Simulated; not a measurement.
Br3Ge, charge +1, singlet, geometry from GFN2-xTB (a state made from the parent by changing its charge); the program with HF/pcseg-0.

Input for the program:
Input:
```yaml
crystal:
  periodic: [false, false, false]
  atoms:
    - {symbol: Br, position_ang: [2.15381486, -0.76656861, 0.03488864]}
    - {symbol: Ge, position_ang: [0.00000000, 0.00000000, 0.00000000]}
    - {symbol: Br, position_ang: [-1.74104207, -1.48206826, -0.00304627]}
    - {symbol: Br, position_ang: [-0.41277279, 2.24863687, -0.03184237]}
basis:
  gaussian:
    orbitals: pcseg-0.json
hamiltonian:
  xc: hf
total_charge: 1
```
The basis file holds pcseg-0 in the JSON format of the Basis Set Exchange.

Question: Write the output that the program gives for this input, abridged.

Answer: 
```
Functional definition: HF
825 factors; integrals over basis functions are off by at most 1.5e-4 eV
mean field evaluation 1: about -266131.4267 eV, gradient 2.4e1 eV
mean field evaluation 2: about -266131.4329 eV, gradient 2.5e1 eV
mean field evaluation 4: about -266134.1680 eV, gradient 1.1e0 eV
mean field evaluation 8: about -266134.1805 eV, gradient 3.3e-3 eV
mean field -266134.18045888 eV, -9780.2507396372 hartree, gradient 1.4e-5 eV, S^2 0.000000; 0 other end points of the search recorded, 0 dependent functions left out
reference -266134.18045888 eV, -9780.2507396372 hartree; 68, 68 occupied and 20, 20 virtual orbitals, 825 factors
Total energy: -266134.18045888 eV, -9780.2507396372 hartree
```
